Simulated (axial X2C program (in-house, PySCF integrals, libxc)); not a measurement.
SiAt⁻: cheaper levels and CCSD(T), two-component

All values were computed with an in-house relativistic program for diatomic molecules. Two-component (2c) means X2C with spin–orbit coupling and atomic mean-field two-electron Coulomb and Gaunt terms. Basis: At dyall-acv3z [13s15p11d6f1g], Si dyall-av3z [9s8p3d2f] (cores contracted in-house); Gaussian nuclei, density fitting, unrestricted open shells. Masses: At 209.987 u, Si 27.977 u.

State: Ω = 1 (⟨Sz⟩ = 1.00, ⟨Lz⟩ = 0.00 at HF); fragments At- + Si.

| level | Re (Å) | ωe (cm⁻¹) | De (eV) |
| --- | --- | --- | --- |
| PBE0 | 2.775 | 219.9 | 1.65 |
| HF | 2.897 | 177.9 | 0.905 |
| MP2 | 2.793 | 216.4 | 1.46 |
| CCSD | 2.816 | 208.0 | 1.38 |
| TPSSh | 2.792 | 213.6 | 1.65 |

Correlated methods: 12 electrons correlated (number of frozen shells: At 5 s, 4 p, 3 d, 1 f; Si 2 s, 1 p), 266 virtual spin orbitals or spinors in MP2, 90 natural virtuals in coupled cluster.

CCSD(T), same Hamiltonian and basis:

Re = 2.811 Å, ωe = 210.7 cm⁻¹, De = 1.44 eV; T1 = 0.018 (Lee–Taylor normalisation).

(1) Give the differences from CCSD(T) in the columns below.

The state is a single determinant with fixed occupations, the lowest that a limited PBE0 search found. Dissociation energies refer to the lowest single-determinant-based atoms at the same level and basis. Density functionals use the spin component along the axis (collinear). CCSD and (T) use frozen natural virtuals with an MP2 correction for the truncation; (T) itself is uncorrected, so its De runs slightly low. The 2c atoms are single determinants rather than J levels; their spin–orbit lowering is only partly caught, and De is too large by that part. This holds for PBE0, MP2, CCSD, TPSSh, CCSD(T). The functionals have no current-density term, which raises determinants with orbital currents, atoms included. With several unpaired electrons one determinant need not be a pure state. Open-shell Ω = 0 determinants with evenly filled partner blocks cannot be reached by this program, so the Ω shown need not be the lowest component. This is the Ω = 1 component of a π² triplet; the 0⁺ component is not one determinant and can lie lowest. The highest occupied level of some functionals is positive through self-interaction error; at Hartree–Fock it is bound. With the outer-core shells frozen, correlated bond lengths of heavy atoms tend to come out a few hundredths of an ångström too long. Hartree–Fock gets electron affinities wrong, so its lowest charge split need not be the true one.

Answers

(1) 

```
level  ΔRe (Å)  Δωe (cm⁻¹)  ΔDe (eV)
 PBE0   -0.036         9.2      0.21
   HF    0.086       -32.8     -0.53
  MP2   -0.018         5.7      0.02
 CCSD    0.005        -2.7     -0.06
TPSSh   -0.019         2.9      0.21
```

Timing: 5 timed runs behind this (inputs of 2 atoms) took 12 to 41 s of wall time each (median 15 s), on one thread (processor not recorded).
